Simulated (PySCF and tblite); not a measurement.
Values are calculated unless marked as measured or tabulated.
System: C6H8N2, numbered as in [cH:1]1[n:2][nH:3][cH:4][c:5]1[CH:6]1[CH2:7][CH2:8]1.

For the shift of H on N3 from N3 to N2: electronic barrier 51.14 kcal/mol, zero-point change -4.03 kcal/mol, thermal and entropy terms at 250 K a further 0.01 kcal/mol (symmetry numbers apart). The minimum is Cs, the saddle C1. Level: PBE0/pcSseg-1 + D3(BJ), IEF-PCM acetonitrile on PBE0-D3(BJ)/def2-SVP stationary points, with GFN2-xTB thermal terms. Rate constants are transition-state-theory values, counting equivalent paths, without tunnelling. (PySCF 2.14 with density fitting, tblite 0.8.)

**Question.** How many equivalent paths lead out of the minimum?

**Answer.** 2: the symmetry number of the minimum is 1, that of the saddle displaced along its mode 1, and the displaced saddle is chiral while the minimum is not, which doubles the count.

**Question.** Work out the rate at 250 K.

**Answer.** ΔG‡ = 47.12 kcal/mol; k_B T/h = 5.2×10¹² s⁻¹; exp(−ΔG‡/RT) = 6.4×10⁻⁴²; times 2 gives k = 6.7×10⁻²⁹ s⁻¹.

Tunnelling of the moving H, left out here, will speed the real process. In real samples such hydrogens mostly exchange between molecules or through solvent, far faster than by this path.

Timing: the run behind this (16 atoms in its input) took 4.8 min of wall time on one thread of Arm Neoverse V1, with a peak memory of 0.92 GiB. The host was shared with other jobs, which can slow a run.
